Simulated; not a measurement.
The numbers below are computed, except where a source is named.
Neutral copernicium, 112 electrons, occupied as [Rn] 5f14 6d10 7s2 (a chosen configuration; the ground configuration is not known). Level of theory: Dirac Kohn-Sham, BLYP, spin-unpolarised, spherical densities, finite nucleus; Fermi nuclear charge, rms radius 6.07 fm (estimated from 0.836 A^(1/3) + 0.57 fm) (a radial shooting solver on a logarithmic mesh with Libxc functionals).

Spin-orbit splittings of the eigenvalues, e(l+1/2) - e(l-1/2), with zeta = 2 splitting/(2l+1) and mean radii in bohr:

[
 {"shell": "2p", "occ.": "6", "splitting (eV)": "10840", "zeta (eV)": "7229", "<r> j=l-1/2": "0.03121", "<r> j=l+1/2": "0.04461"},
 {"shell": "3p", "occ.": "6", "splitting (eV)": "2620", "zeta (eV)": "1747", "<r> j=l-1/2": "0.09861", "<r> j=l+1/2": "0.1225"},
 {"shell": "3d", "occ.": "10", "splitting (eV)": "447.8", "zeta (eV)": "179.1", "<r> j=l-1/2": "0.1044", "<r> j=l+1/2": "0.1109"},
 {"shell": "4p", "occ.": "6", "splitting (eV)": "745.7", "zeta (eV)": "497.1", "<r> j=l-1/2": "0.2245", "<r> j=l+1/2": "0.2681"},
 {"shell": "4d", "occ.": "10", "splitting (eV)": "120.5", "zeta (eV)": "48.18", "<r> j=l-1/2": "0.2595", "<r> j=l+1/2": "0.2711"},
 {"shell": "4f", "occ.": "14", "splitting (eV)": "35.41", "zeta (eV)": "10.12", "<r> j=l-1/2": "0.2503", "<r> j=l+1/2": "0.2557"},
 {"shell": "5p", "occ.": "6", "splitting (eV)": "213.2", "zeta (eV)": "142.2", "<r> j=l-1/2": "0.4609", "<r> j=l+1/2": "0.5466"},
 {"shell": "5d", "occ.": "10", "splitting (eV)": "30.18", "zeta (eV)": "12.07", "<r> j=l-1/2": "0.5783", "<r> j=l+1/2": "0.6040"},
 {"shell": "5f", "occ.": "14", "splitting (eV)": "6.317", "zeta (eV)": "1.805", "<r> j=l-1/2": "0.7032", "<r> j=l+1/2": "0.7203"},
 {"shell": "6p", "occ.": "6", "splitting (eV)": "43.86", "zeta (eV)": "29.24", "<r> j=l-1/2": "0.9938", "<r> j=l+1/2": "1.232"},
 {"shell": "6d", "occ.": "10", "splitting (eV)": "3.173", "zeta (eV)": "1.269", "<r> j=l-1/2": "1.668", "<r> j=l+1/2": "1.832"}
]

The calculation behind this took 0.25 s (wall time) on one thread (processor not recorded).
